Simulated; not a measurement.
Charge is removed step by step from the 3d up level of neutral scandium, starting from [Ar] 3d(up 1, down 0) 4s2. Level of theory: scalar-relativistic Kohn-Sham, PBE, spin-polarised, spherical densities, finite nucleus; Fermi nuclear charge, rms radius 3.5459 fm (a radial shooting solver on a logarithmic mesh with Libxc functionals). At the starting occupation the eigenvalue is -3.512 eV. Estimate the energy to remove one whole electron from this level, the eigenvalue at the end, and how far E(n) bends from a straight line.

Answer. Delta-SCF 8.549 eV; final eigenvalue -14.193 eV; the deviation from the straight line is -1.340 eV at 0.5 electron removed, the largest on the grid computed. Slater's transition state (half an electron removed) gives 8.397 eV. Integrating minus the eigenvalue over the occupation (Janak's theorem) gives 8.548 eV. In this scalar-relativistic scheme the density is built from large components alone, so the theorem holds only approximately. The mean slope of the eigenvalue, de/dn, is 10.7 eV per electron.

Time and hardware: 11 timed runs behind this took 0.13 to 0.19 s of wall time each (median 0.18 s), on one thread (processor not recorded).
